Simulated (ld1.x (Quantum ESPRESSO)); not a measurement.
Pseudopotential generation for thorium (Th): RRKJ, Wu–Cohen, fully relativistic.

| Property | Result |
| --- | --- |
| Element | thorium |
| Generator | ld1.x (Quantum ESPRESSO) 7.5 |
| Type | norm-conserving RRKJ (Kleinman–Bylander form) |
| Functional | Wu–Cohen |
| Relativity | fully relativistic |
| Frozen core | [Rn] |
| Valence charge | 4 |
| Reference configuration | 5f0 6d2 7s1.5 7p0.5 |
| Partial waves | 7s (bound): rc 3.40 bohr; 6d (bound): rc 3.05 bohr; 5f (bound, empty): rc 1.65 bohr; 7p (bound): rc 4.20 bohr |
| Local potential | the p channel |
| Core correction | none |

Open shells are filled in proportion to 2j + 1 (rel_dist='average').

All-electron outer shells of the reference configuration (Wu–Cohen, scalar-relativistic, ld1.x):

```json
{"shell": "6s", "level (eV)": "-46.61", "outermost node (bohr)": "0.81", "outermost maximum (bohr)": "1.40"}
{"shell": "6p", "level (eV)": "-24.00", "outermost node (bohr)": "0.92", "outermost maximum (bohr)": "1.67"}
{"shell": "7s", "level (eV)": "-4.88", "outermost node (bohr)": "1.82", "outermost maximum (bohr)": "3.49"}
{"shell": "5f", "level (eV)": "-4.47", "outermost node (bohr)": "0.46", "outermost maximum (bohr)": "1.15"}
{"shell": "6d", "level (eV)": "-3.63", "outermost node (bohr)": "1.13", "outermost maximum (bohr)": "2.43"}
{"shell": "7p", "level (eV)": "-1.54", "outermost node (bohr)": "2.26", "outermost maximum (bohr)": "4.77"}
```

**Question.** Does this generation succeed?

**Answer.** No. ld1.x (Quantum ESPRESSO) 7.5 stopped with "compute_chi: n is too large": the Bessel-function wave could not be built (negative determinant in compute_phi), and the routine for χ then failed on it.

Timing: the run behind this lasted 0.21 s of wall time on one thread (processor not recorded).
